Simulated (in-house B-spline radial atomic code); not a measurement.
# Ionising U II (U+) with different functionals

Computed with an all-electron radial atomic-structure program (B-spline basis): scalar-relativistic (spin-free X2C) Hamiltonian, Fermi nucleus of rms radius 5.8571 fm, spin-polarised at highest spin, spherical fractional occupations for the functionals, and exact exchange of hybrids averaged over the configuration. The ionisation energy is the difference of two self-consistent energies, [Rn] 5f3 7s2 → [Rn] 5f4, without Breit or QED terms; ε is the level of the shell that loses the electron (its least bound occupied spin orbital). The two configurations differ by more than the removed electron. There is no spin-orbit coupling in this Hamiltonian.

```
   method                    rung  ΔSCF (eV)  -ε(7s) (eV)
     PBE0           global hybrid          ?            ?
    B3LYP           global hybrid          ?            ?
    TPSSh           global hybrid      10.93         9.86
BHandHLYP           global hybrid      11.84        10.79
  r2SCAN0           global hybrid      11.01        10.30
    B97-1           global hybrid      11.39        10.15
    HSE06  range-separated hybrid      11.43         9.99
    wB97X  range-separated hybrid      11.49        12.15
CAM-B3LYP  range-separated hybrid      11.80        11.29
  LC-wPBE  range-separated hybrid      10.95        12.10
```

(1) What does PBE0 give?

(2) What does B3LYP give?

(3) Among the functionals, which spreads more, the ΔSCF values or the orbital energies?

(4) How do they compare with the NIST value?

## Answers

(1) ΔSCF 11.35 eV, and -ε(7s) = 10.29 eV.

(2) ΔSCF 11.81 eV, and -ε(7s) = 10.25 eV.

(3) The orbital energies: ΔSCF values span about 0.91 eV and the orbital energies 2.30 eV.

(4) NIST lists 11.6 eV ± 0.4 (measured, ground level to ground level). Errors run from -0.67 to +0.24 eV; all lie within about twice that uncertainty, so the table can't rank the methods.

Cost: 10 timed runs behind this took 1.5 to 12 s of wall time each (median 2 s), on one thread (processor not recorded).
